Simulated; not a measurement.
Species: Cr. Configuration: [Ar] 3d5 4s1. Calculated with a radial shooting solver on a logarithmic mesh with Libxc functionals: non-relativistic Kohn-Sham, exchange-only LDA, spin-polarised, spherical densities, point nucleus; open shells are filled with parallel spins first.

Normalised radial functions P(r) = r R(r), r in bohr:

```
   r/bohr * 3p up, o 3d up (the largest magnitude, 1.06, reaches the edge; | marks zero, & curves that meet)
 0.005865                             &
 0.007886                             &
   0.0106                             &
  0.01425                             o*
  0.01916                             o*
  0.02577                             o *
  0.03464                             o  *
  0.04658                             o    *
  0.06262                             o      *
  0.08419                             |o        *
   0.1132                             | o          *
   0.1522                             |  o          *
   0.2046                             |    o       *
   0.2751                             |     * o
   0.3698                         *   |           o
   0.4972            *                |                o
   0.6685   *                         |                   o
   0.8988  *                          |                   o
    1.199        *                    |                  o
    1.612                 *           |              o
    2.167                        *    |          o
    2.913                            *|       o
    3.917                             *   o
    5.266                             * o
     7.08                             *o
    9.519                             &
     12.8                             &
    17.21                             &
    23.13                             &
```

3p up: eigenvalue -44.969 eV, 1 radial node at r = 0.331 bohr, <r> = 0.972 bohr, 90 % of the charge inside 1.51 bohr. 3d up: eigenvalue -3.265 eV, 0 radial nodes, <r> = 1.49 bohr, 90 % of the charge inside 2.75 bohr.

Timing: the run behind this took 0.24 s on one thread (processor not recorded).
